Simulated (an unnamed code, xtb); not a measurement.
Final energies of GeH2(OH)2, multiplicity 1 in kcal/mol relative to the start "square pyramidal with the centre at the apex", each level at its own relaxed geometry (xtb for GFN2-xTB, else the unnamed code in def2-TZVP; correlated levels with the program's default frozen cores; the unnamed code runs restricted). Saddle points were followed down their imaginary modes. A star marks a level that ends at another structure (bonds, symmetry or shape) than MP2. A few starts can't show that the lowest structure is among them.

MP2 started from a stationary point reached with PBE0/def2-TZVP, and so inherits that basin.

The structure taken as zero, at frozen-core MP2/def2-TZVP:

```xyz
7

Ge     0.3421     0.3597     0.0937
H      1.4632     0.6859    -0.8848
H      0.3181     1.1870     1.3726
O     -1.2605     0.6433    -0.6175
H     -1.3682     0.1979    -1.4667
O      0.5696    -1.3697     0.4283
H     -0.0642    -1.7040     1.0746
```
Charge 0, spin multiplicity 1.

Some of these ends are very flat (a mode under 20 cm⁻¹), so their symmetry is not resolved and earns no star.

```json
[
 {"start": "tetrahedral", "ends at MP2 as": "same bonds, tetrahedral (Cs); against the zero: another conformation, H–O–Ge–O torsions 80° against 62/63°", "GFN2-xTB": "-0.9*", "PBE": "1.3", "PBE0": "1.3", "MP2": "1.4"},
 {"start": "square pyramidal with the centre at the apex", "ends at MP2 as": "same bonds, tetrahedral (C2)", "GFN2-xTB": "0.0", "PBE": "0.0", "PBE0": "0.0", "MP2": "0.0"}
]
```

* tetrahedral, GFN2-xTB: same bonds, tetrahedral (Cs); against MP2: Ge–O 1.72/1.75 against 1.78 Å; sorted bond angles differing by up to 9°; H–O–Ge–O torsions 0/180° against 80°.
